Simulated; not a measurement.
Relaxation of a periodic cell of 19 atoms, CoB9N9 (surface hBN monolayer, adsorbate Co), to a largest force component of 0.03 eV/Å in at most 60 steps.

Computed with DFT PBEsol, scalar-relativistic, plane waves, PAW. Settings: cutoff 420 eV, k mesh 2x2x1, gaussian smearing 0.02 eV, spin collinear.

```xyz
19
Lattice="7.5300 0.0000 0.0000 -3.7650 6.5212 0.0000 0.0000 0.0000 13.0000" Properties=species:S:1:pos:R:3
B 0.000 0.000 1.000
N 1.255 0.725 1.000
B -1.255 2.174 1.000
N 0.000 2.898 1.000
B -2.510 4.347 1.000
N -1.255 5.072 1.000
B 2.510 0.000 1.000
N 3.765 0.725 1.000
B 1.255 2.174 1.000
N 2.510 2.898 1.000
B 0.000 4.347 1.000
N 1.255 5.072 1.000
B 5.020 0.000 1.000
N 6.275 0.725 1.000
B 3.765 2.174 1.000
N 5.020 2.898 1.000
B 2.510 4.347 1.000
N 3.765 5.072 1.000
Co -2.894 5.616 2.760
```

Question: Where does it end, and by what steps?

Answer: The run converged. No Hubbard correction was used and the magnetic state wasn't searched. Limits of this set-up: coarse k mesh, slab without dipole correction, a typed lattice constant that wasn't relaxed here. After 5 steps the energy has fallen by 0.194 eV; Co19 moved furthest, 0.40 Å.

```json
{"step": "0", "energy less start (eV)": "0.0000", "largest force component (eV/Å)": "1.065", "accepted": "yes"}
{"step": "1", "energy less start (eV)": "-0.0829", "largest force component (eV/Å)": "0.612", "accepted": "yes"}
{"step": "2", "energy less start (eV)": "-0.1510", "largest force component (eV/Å)": "0.256", "accepted": "yes"}
{"step": "3", "energy less start (eV)": "-0.1811", "largest force component (eV/Å)": "0.149", "accepted": "yes"}
{"step": "4", "energy less start (eV)": "-0.1922", "largest force component (eV/Å)": "0.064", "accepted": "yes"}
{"step": "5", "energy less start (eV)": "-0.1937", "largest force component (eV/Å)": "0.012", "accepted": "yes"}
```

```xyz
19
Lattice="7.5300 0.0000 0.0000 -3.7650 6.5212 0.0000 0.0000 0.0000 13.0000" Properties=species:S:1:pos:R:3
B -0.034 -0.002 1.011
N 1.235 0.718 0.974
B -1.278 2.163 1.006
N -0.020 2.889 1.014
B -2.530 4.322 1.011
N -1.273 5.061 0.975
B 2.504 -0.001 1.009
N 3.753 0.720 0.998
B 1.235 2.174 1.010
N 2.489 2.889 1.013
B -0.012 4.333 1.010
N 1.235 5.062 1.013
B 5.000 -0.006 1.006
N 6.247 0.719 0.998
B 3.748 2.163 1.006
N 5.000 2.880 0.998
B 2.481 4.333 1.009
N 3.743 5.061 0.973
Co -2.531 5.787 2.725
```

Whether the end is a true minimum wasn't checked by a vibrational analysis.

The run took 26 s on 2 threads of AMD EPYC 9R05 (Zen 5), on a shared host, peak memory 1.2 GiB.
